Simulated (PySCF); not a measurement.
H3Si, charge +1, singlet, at a GFN2-xTB geometry (a state made from the parent by changing its charge), with bond 2-1 at 1.3 times its length.

PySCF was given this input:
```python
from pyscf import gto, scf, dft

mol = gto.Mole()
mol.atom = '''
    Si   -0.000000    0.000000    0.000000
    H    -0.812050    1.722517   -0.002276
    H     1.458967   -0.122009   -0.048824
    H    -0.834313   -1.203004    0.050575
'''
mol.basis = 'def2-svp'
mol.charge = 1
mol.spin = 0
mol.verbose = 4
mol.build()

mf = dft.RKS(mol)
mf.xc = 'lda,vwn'
mf.kernel()
```

What does this run give for the number of basis functions, HOMO energy, HOMO-LUMO gap, nuclear repulsion energy, Mulliken (on the basis functions themselves) charges in atom order?


```
Item                                                                                             Result
------------------------------------------------------------------  -----------------------------------
number of basis functions                                                                            33
HOMO energy                                                                                   -15.09 eV
HOMO-LUMO gap                                                                                   3.65 eV
nuclear repulsion energy                                                                     14.5754 Eh
Mulliken (on the basis functions themselves) charges in atom order  Si1 0.58, H2 0.17, H3 0.13, H4 0.13
```
